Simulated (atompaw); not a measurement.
# What the settings do to the PAW (atompaw) potential of Ba (Z = 56)

Base potential:

atompaw 4.2.0.5 input, output lines left out:

```
Ba 56
GGA-PBE scalarrelativistic loggrid 2001 logderivrange -5 5 251
6 6 5 0 0 0
6 0 1
6 1 1
5 2 0
0 0 0
c
c
c
c
v
v
c
c
c
v
v
c
c
v
3
3.00 2.80 2.20 2.65
n
n
y
0.6
n
y
-0.15
y
2.15
n
custom polynom gramschmidtortho gaussian
bessel
2.70
3.00
2.40
3.00
3.00
3.00
3.00
3.00
```

Cutoffs, loose and tight: the cutoffs (Ry, on a coarse ladder) from which the occupation-weighted sum of valence levels, in a spherical-Bessel basis at the reference potential, stays within 10 and 1 mRy of its value at 400 Ry. They see the waves, projectors and local potential, not the compensation charge or the core. A dash means not determined.

| change | outcome | cutoff, loose | cutoff, tight | bound ghosts |
| --- | --- | --- | --- | --- |
| base | generated, no UPF (negative core plus compensation charge) | 12 Ry | 18 Ry | none |
| all radii scaled by about 0.77 (s 2.10, p 1.86, d 2.32, f 2.32 bohr); local potential bessel scheme, radius 1.70 bohr; augmentation gaussian compensation charge, radius 2.16 bohr; PAW radius 2.32 bohr; waves and projectors: custom polynom gramschmidtortho; core correction smooth core density matched at 2.06 bohr | failed: atompaw: The overlap operator has at least one negative eigenvalue! | – | – | – |
| all radii scaled by about 0.92 (s 2.48, p 2.20, d 2.74, f 2.74 bohr); local potential bessel scheme, radius 2.02 bohr; augmentation gaussian compensation charge, radius 2.56 bohr; PAW radius 2.74 bohr; waves and projectors: custom polynom gramschmidtortho; core correction smooth core density matched at 2.42 bohr | generated, no UPF (negative core plus compensation charge) | 12 Ry | 18 Ry | none |
| all radii scaled by about 1.08 (s 2.92, p 2.58, d 3.24, f 3.24 bohr); local potential bessel scheme, radius 2.38 bohr; augmentation gaussian compensation charge, radius 3.02 bohr; PAW radius 3.24 bohr; waves and projectors: custom polynom gramschmidtortho; core correction smooth core density matched at 2.86 bohr | generated | 10 Ry | 18 Ry | none |
| all radii scaled by about 1.11 (s 3.00, p 2.68, d 3.34, f 3.34 bohr); local potential bessel scheme, radius 2.44 bohr; augmentation gaussian compensation charge, radius 3.12 bohr; PAW radius 3.34 bohr; waves and projectors: custom polynom gramschmidtortho; core correction smooth core density matched at 2.94 bohr | generated | 10 Ry | 18 Ry | none |
| all radii scaled by about 1.29 (s 3.48, p 3.10, d 3.86, f 3.86 bohr); local potential bessel scheme, radius 2.84 bohr; augmentation gaussian compensation charge, radius 3.60 bohr; PAW radius 3.86 bohr; waves and projectors: custom polynom gramschmidtortho; core correction smooth core density matched at 3.42 bohr | generated | 8 Ry | 15 Ry | none |

**Question.** What comes out with this change to the base: all radii scaled by about 1.21 (s 3.26, p 2.90, d 3.64, f 3.64 bohr); local potential bessel scheme, radius 2.66 bohr; augmentation gaussian compensation charge, radius 3.38 bohr; PAW radius 3.64 bohr; waves and projectors: custom polynom gramschmidtortho; core correction smooth core density matched at 3.20 bohr?

**Answer.** outcome: generated; cutoff, loose: 10 Ry; cutoff, tight: 15 Ry; bound ghosts: none.

**Question.** What comes out with this change to the base: all radii scaled by about 0.85 (s 2.28, p 2.04, d 2.54, f 2.54 bohr); local potential bessel scheme, radius 1.86 bohr; augmentation gaussian compensation charge, radius 2.38 bohr; PAW radius 2.54 bohr; waves and projectors: custom polynom gramschmidtortho; core correction smooth core density matched at 2.24 bohr?

**Answer.** outcome: generated, no UPF (negative core plus compensation charge); cutoff, loose: 12 Ry; cutoff, tight: 21 Ry; bound ghosts: none.

Reading the sweep of the scale of all radii (base = 1) (base included, trends over the rows without a ghost): The loose cutoff falls from 12 Ry at 0.85 to 8 Ry at 1.29. A larger radius leaves more room for a smooth pseudo-wave, so fewer plane waves are needed; a smaller one forces it to follow the all-electron wave where it bends sharply. The generation fails at 0.77.

Timing: 8 timed runs behind this (1 unconverged or failed) lasted 7.1 to 8.2 s of wall time each (median 7.7 s), on one thread (processor not recorded).
